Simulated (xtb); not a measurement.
Cl$_{2}$F$_{4}$Ga$_{2}$, triplet, at a GFN2-xTB geometry of the parent state (such geometries of metal compounds can be far from the true shape) (a higher spin typed on purpose: for a closed-shell molecule this is an excited state).

Here is a job for xtb.
```
$ xtb mol.xyz --gfn 2 --chrg 0 --uhf 2 --json

# file mol.xyz
8

Ga     1.48853593    -0.00140692    -0.00941002
Ga    -1.48853593     0.00140692     0.00941002
Cl     0.00163966     1.67292292     0.00924832
F      2.46114585    -0.02111287     1.43230365
F      2.44287632     0.01647775    -1.46330522
Cl    -0.00163966    -1.67292292    -0.00924832
F     -2.44285519     0.00508666     1.46342443
F     -2.46116699    -0.00045154    -1.43242286
```

Question: What does this run give for the dipole moment, total energy, partial charges in atom order?

Answer: 
```json
{
  "dipole_moment": "0.00 D",
  "total_energy": "-30.5928 Eh",
  "partial_charges_in_atom_order": "Ga1 0.17, Ga2 0.17, Cl3 0.19, F4 -0.18, F5 -0.18, Cl6 0.19, F7 -0.18, F8 -0.18"
}
```
